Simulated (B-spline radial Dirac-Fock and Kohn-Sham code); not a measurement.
Scattering functions of Gd³⁺

System: Gd³⁺, configuration [Xe] 4f5 6s2 (not the ground configuration).

Level of theory: configuration-average Dirac-Fock orbitals; a B-spline atomic structure program. f₀ is the Fourier transform of the spherical electron density, S the Waller-Hartree incoherent function, and s = sin θ/λ.

| s (Å⁻¹) | f₀ | S |
| --- | --- | --- |
| 0 | 61.000 | 0.000 |
| 0.05 | 60.124 | 1.116 |
| 0.1 | 57.830 | 3.501 |
| 0.15 | 54.815 | 5.942 |
| 0.2 | 51.627 | 8.240 |
| 0.25 | 48.500 | 10.457 |
| 0.3 | 45.495 | 12.578 |
| 0.35 | 42.641 | 14.612 |
| 0.4 | 39.975 | 16.553 |
| 0.45 | 37.523 | 18.360 |
| 0.5 | 35.291 | 20.002 |
| 0.6 | 31.414 | 22.840 |
| 0.7 | 28.158 | 25.310 |
| 0.8 | 25.384 | 27.588 |
| 0.9 | 23.030 | 29.723 |
| 1 | 21.064 | 31.727 |
| 1.1 | 19.447 | 33.605 |
| 1.2 | 18.122 | 35.355 |
| 1.4 | 16.086 | 38.427 |
| 1.6 | 14.483 | 40.919 |
| 1.8 | 13.036 | 42.927 |
| 2 | 11.653 | 44.587 |
| 2.5 | 8.634 | 47.817 |
| 3 | 6.618 | 50.244 |
| 3.5 | 5.486 | 52.135 |
| 4 | 4.828 | 53.635 |
| 5 | 3.899 | 55.821 |
| 6 | 3.060 | 57.258 |

f₀ starts at the number of electrons, 61, and has fallen to half at s ≈ 0.63 Å⁻¹. The sum of ⟨r²⟩ over the electrons is 49.31 bohr².

Values without a named source are computed, but for edge energies of neutral atoms, which are taken from tables.
